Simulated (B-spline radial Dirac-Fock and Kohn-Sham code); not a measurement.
# Levels of muonic ²⁹³Lv

Nucleus: ²⁹³Lv, Gaussian distribution, rms radius 6.1226 fm (empirical formula).

Calculated with an atomic code on a B-spline grid, using the Dirac equation of a negative muon with reduced mass in the field of a spherical finite nucleus, with the Uehling potential to all orders; nuclear polarisation, deformation, hyperfine structure, self-energy, higher-order vacuum polarisation, relativistic recoil and electron screening are left out. For strongly deformed nuclei the low levels mix with nuclear rotations, which this model lacks.

```
level  binding (keV)  point nucleus, no QED (keV)  vacuum polarisation (keV)  ⟨r⟩ (fm)
1s1/2          16930                        49390                    104.186       7.0
2s1/2           6525                        13170                     37.881      18.7
2p1/2           9007                        13170                     61.322      11.8
2p3/2           8615                         9927                     56.602      12.5
3s1/2           3327                         5448                     16.135      37.1
3p1/2           4121                         5448                     22.549      28.1
3p3/2           4017                         4483                     21.437      28.8
3d3/2           4428                         4483                     26.175      21.6
3d5/2           4278                         4292                     23.822      22.7
4d3/2           2477                         2511                     11.579      43.7
4d5/2           2418                         2430                     10.771      45.0
4f5/2           2439                         2430                     10.105      37.8
4f7/2           2401                         2392                      9.577      38.8
```

Q: By how much does the finite nuclear size lower the 1s binding energy?

A: By 32560 keV, 65.93 % of the point-nucleus value (point value plus vacuum polarisation less the binding energy). The 1s orbit has ⟨r⟩ = 7.0 fm.
